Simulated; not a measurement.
Reactions of `CCB[SeH]`.

Calculated with an electronic-structure code (gas phase, PBE0-D4/def2-TZVP geometries, no zero-point term in ΔE). CBS: MP2 limit from def2 TZ/QZ plus the TZ coupled-cluster correction, frozen cores. This one scheme is used for every species. Functionals use def2-TZVPP. For Ge, Se outer-core shells are correlated without core-valence functions, which leaves a few kJ/mol of doubt a bond. Scalar relativity is left out up to krypton. One conformer a species, not always the lowest.

```tsv
reaction	CCSD/CBS(def2) (kcal/mol)	B2PLYP (kcal/mol)
`CCB[SeH]` + `[OH][AlH2]` → `[OH][AlH][BH][SeH]` + `CC`	2.4	2.5
`CCB[SeH]` + `[AlH3]` → `CC[BH][AlH2]` + H₂Se	28.8	29.5
`CCB[SeH]` + `CC(C)(C)N` → `CCNC(C)(C)C` + `B[SeH]`	18.3	18.6
`CCB[SeH]` + `[NH2][GeH]` → `C[CH2][Ge][NH2]` + `B[SeH]`	3.3	4.0
```

(1) Give the CCSD(T)/CBS values in the same order. (Best estimate.)

Largest T1 diagnostic: 0.015, for `[NH2][GeH]`.

Results:

(1) The calculation gave: 2.0, 29.4, 17.9, 3.0 kcal/mol.

Wall-clock times of runs on species here: PBE0-D4/def2-TZVP vibrational analysis (10 runs), 4.5 s to 5.1 min each. They ran on 2 to 4 threads of various AMD EPYC, Arm Neoverse and Intel Xeon processors (where recorded). Some shared hosts; development build.
